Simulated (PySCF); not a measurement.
**Rn⁴¹⁺: ionisation energy**

Rn⁴¹⁺ [Kr] 4d9 [4d3/2^4 4d5/2^5, M_J = 5/2] → Rn⁴²⁺ [Kr] 4d8 [4d3/2^4 4d5/2^4, M_J = 4], as a difference of total energies. All numbers are calculated (PySCF 2.14, the two-component X2C-1e Hamiltonian, in an uncontracted even-tempered set (16 s from 5 bohr⁻², ratio 2.8; 14 p from 6.5 bohr⁻², ratio 2.8; 9 d from 6.5 bohr⁻², ratio 2.8; 3 f from 29 bohr⁻², ratio 3)). Correlated levels: [Ar] 3d10 frozen; the 90 highest virtual spinors dropped. "Screened" scales the spin-orbit matrix elements by Boettger's factors to mimic the two-electron term; Breit and QED terms are absent.

| method | ionisation energy (eV) |
| --- | --- |
| GHF (spin-free) | 2107.6 |
| GMP2 (spin-free) | 2108.1 |
| GHF (screened spin-orbit) | 2092.4 |
| GMP2 (screened spin-orbit) | 2092.8 |

Breit and QED terms and the two-electron picture change are absent.

The spin-free rows relax to the high-spin LS determinant and lack the spin-orbit shift.

The labels give the starting determinants; with spin-orbit coupling the two ends relaxed to ⟨J²⟩ = 8.75, ⟨L²⟩ = 6.17, ⟨S²⟩ = 0.92 and ⟨J²⟩ = 20.00, ⟨L²⟩ = 13.29, ⟨S²⟩ = 1.88.

For comparison: 2094 ± 4 eV (theoretical estimate listed by NIST; NIST Atomic Spectra Database, ionization energies).
